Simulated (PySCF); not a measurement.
A species of formula C3H7BrSi has this rotational fingerprint, computed with PBE0-D3(BJ)/def2-SVP geometry optimisation, gas phase (PySCF):

```
Rotational constants : A = 7268, B = 1189, C = 1119 MHz
Dipole components    : |μa| = 1.90 D, |μb| = 0.00 D, |μc| = 0.03 D
Inertial defect      : -42.78 u·Å²
κ                    : -0.98
```

Problem. Which structure is it? (One computed conformer of each.)
A. `[Br:1][SiH:2]1[CH2:3][CH2:4][CH2:5]1` with Br1–Si2–C3–C4 136°, Si2–C3–C4–C5 -23°, C3–C4–C5–Si2 23°, Br1–Si2–C5–C4 -136°
B. `[Br:1][SiH2:2][CH:3]1[CH2:4][CH2:5]1` with Br1–Si2–C3–C4 -36°

Solution. A. It is Br[SiH]1CCC1, a near-prolate asymmetric top, point group Cs. The candidates at the same level (rigid rotor, commonest isotopes):

```tsv
SMILES	A (MHz)	B (MHz)	C (MHz)	μa (D)	μb (D)	μc (D)	Δ (u·Å²)	point group	rotor
Br[SiH]1CCC1	7268	1189	1119	1.90	0.00	0.03	-42.78	Cs	near-prolate asymmetric top
Br[SiH2]C1CC1	4570	1439	1214	1.94	0.51	0.00	-45.49	Cs	asymmetric top
```

`Br[SiH2]C1CC1` has A 37 % too low. In the right answer the mirror of this Cs structure is the ac plane, so μb vanishes by symmetry. No structure here is proved a minimum.

Cost: of two timed runs behind this (PBE0-D3(BJ)/def2-SVP geometry optimisation; inputs of 12 atoms), the shorter took 35 s of wall time and the longer 2.6 min, on one thread of Arm Neoverse N1 or Arm Neoverse V1. The hosts were shared, so the times are rough.
